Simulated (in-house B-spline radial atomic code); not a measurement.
# Removing one electron from Bh⁶¹⁺

Closed shell [Kr] 4d10. Computed with an all-electron radial atomic-structure program (B-spline basis): Koopmans values of Dirac-Hartree-Fock plus a diagonal self-energy, in second order or with its direct term screened (direct RPA, with the hole-particle interaction, or full time-dependent Hartree-Fock), linearised in energy; no-pair Dirac-Coulomb Hamiltonian, finite nucleus. Shifts add to the Koopmans value (the ΔSCF shift is orbital relaxation alone); the final value takes TDHF screening with Breit and QED.

Command:
```bash
python run_mb.py task.json out
```
Settings (nuclear radius in fm, box in bohr, cutoff in hartree):
```
basis_form          2
Z                   107
core_configuration  [Kr] 4d10
rms_radius          5.97332
mass_number         270
speed_of_light      137.036
box_radius          2.213
lmax                7
intervals           55
virtual_cutoff      45796.0
```

Time taken, with all properties: 87 s on 1 thread of Arm Neoverse N1, with other jobs on the host.

Energies in eV:

```csv
subshell,Koopmans,ΔSCF shift,second order,direct RPA,hole-particle,TDHF,Breit + QED,final
4d5/2,4220.97,-1.670,?,?,?,?,?,?
4d3/2,4342.55,-1.905,0.304,0.342,0.268,0.277,-4.908,4337.92
```

Q: What does the self-energy do to 4d5/2?

A: It shifts the removal energy by 0.244 eV in second order, 0.344 with direct RPA, 0.269 with the hole-particle term and 0.278 with TDHF screening (quasi-particle weight 0.995); Breit and QED add -3.447 eV. The final value is 4217.80 eV, against 4216 ± 12 eV (NIST, tabulated theory).
